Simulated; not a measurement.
Ts, 117 electrons, occupied as [Rn] 5f14 6d10 7s2 7p(up 2.5, down 2.5) (fractional occupations, a model configuration). Method: non-relativistic Kohn-Sham, LDA (Slater exchange, Perdew-Wang correlation), spin-polarised, spherical densities, point nucleus; relativity is left out, which matters for an element this heavy; computed with a radial shooting solver on a logarithmic mesh with Libxc functionals.

Normalised radial functions P(r) = r R(r), r in bohr:

r	6d	7s
0.0004298	0.0000	0.0100
0.0005044	0.0000	0.0117
0.0005919	0.0000	0.0135
0.0006946	0.0000	0.0157
0.0008086	0.0000	0.0180
0.0009489	0.0000	0.0208
0.001114	0.0000	0.0239
0.001307	0.0000	0.0274
0.001533	0.0001	0.0313
0.0018	0.0001	0.0355
0.002112	0.0001	0.0401
0.002478	0.0002	0.0449
0.002885	0.0003	0.0496
0.003386	0.0005	0.0544
0.003973	0.0008	0.0590
0.004662	0.0013	0.0628
0.005471	0.0020	0.0655
0.006421	0.0031	0.0664
0.007535	0.0048	0.0649
0.008842	0.0073	0.0600
0.01029	0.0109	0.0517
0.01208	0.0165	0.0383
0.01418	0.0246	0.0199
0.01664	0.0361	-0.0033
0.01952	0.0520	-0.0302
0.02291	0.0737	-0.0583
0.02688	0.1018	-0.0838
0.03155	0.1367	-0.1015
0.03673	0.1752	-0.1056
0.0431	0.2184	-0.0914
0.05058	0.2583	-0.0555
0.05936	0.2853	-0.0003
0.06965	0.2868	0.0642
0.08174	0.2494	0.1205
0.09592	0.1636	0.1465
0.1126	0.0303	0.1239
0.131	-0.1240	0.0534
0.1538	-0.2798	-0.0544
0.1805	-0.3781	-0.1554
0.2118	-0.3685	-0.1979
0.2485	-0.2264	-0.1461
0.2916	0.0254	-0.0074
0.3422	0.3100	0.1591
0.4016	0.5173	0.2639
0.4676	0.5517	0.2409
0.5487	0.3772	0.0797
0.6439	0.0257	-0.1544
0.7556	-0.3982	-0.3474
0.8867	-0.7692	-0.3979
1.041	-0.9919	-0.2674
1.221	-1.0317	0.0043
1.433	-0.9166	0.3240
1.668	-0.7234	0.5810
1.958	-0.4993	0.7373
2.297	-0.3048	0.7580
2.696	-0.1637	0.6676
3.164	-0.0766	0.5144
3.713	-0.0308	0.3490
4.357	-0.0104	0.2080
5.113	-0.0029	0.1078
5.952	-0.0007	0.0500
6.985	-0.0001	0.0188
8.197	0.0000	0.0058
9.619	0.0000	0.0014

6d: eigenvalue -39.536 eV, 3 radial nodes at r = 0.116, 0.287, 0.650 bohr, <r> = 1.31 bohr, 90 % of the charge inside 1.90 bohr. 7s: eigenvalue -13.537 eV, 6 radial nodes at r = 0.0163, 0.0594, 0.142, 0.294, 0.581, 1.22 bohr, <r> = 2.46 bohr, 90 % of the charge inside 3.53 bohr.

The calculation behind this took 0.26 s (wall time) on one thread (processor not recorded).
